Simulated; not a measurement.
Computed with an electronic-structure code on PBE0-D4/def2-TZVP structures; ΔE is electronic, products minus reactants. CCSD(T)/CBS adds triple-zeta CCSD(T) − MP2 to the extrapolated MP2 energy (def2 sets, frozen cores). DFT in def2-TZVPP. For Br outer-core shells are correlated without core-valence functions, which leaves a few kJ/mol of doubt a bond. Scalar relativity is left out up to krypton.

Consider the ligand exchange at the Si–C bond: `C=C([SiH3])Br` + `[SiH3]C1=CN1` → `[SiH3]C1=CN1[SiH3]` + `C=CBr`.

(1) Is it downhill or uphill in electronic energy at CCSD(T)/CBS, and by how much? (Best estimate.)

(2) What do these levels give: PBE-D4, PBE0-D4, ωB97X-V, PBE, r2SCAN, PBE0, HF/def2-TZVPP, SCS-MP2/def2-TZVPP, CCSD(T)/def2-TZVPP, HF/def2-QZVPP, MP2/def2-QZVPP, HF/CBS(def2)? (Best estimate.)

Largest T1 diagnostic among the species: 0.014.

## Answers

(1) The program gave: Downhill: ΔE = -0.19 eV.

(2) The calculation gave: PBE-D4 -0.19, PBE0-D4 -0.18, ωB97X-V -0.19, PBE -0.18, r2SCAN -0.22, PBE0 -0.17, HF/def2-TZVPP -0.25, SCS-MP2/def2-TZVPP -0.23, CCSD(T)/def2-TZVPP -0.20, HF/def2-QZVPP -0.26, MP2/def2-QZVPP -0.23, HF/CBS(def2) -0.26 eV.

Wall-clock times of runs on species here (6 to 12 atoms): PBE-D4/def2-TZVPP single point (4 runs), 0.9 to 3 s each; CCSD(T)/def2-TZVPP single point (4 runs), 15 s to 2.9 min each. They ran on 2 to 4 threads of Arm Neoverse V1 or Arm Neoverse V2. The hosts were shared, and the program was a development build.
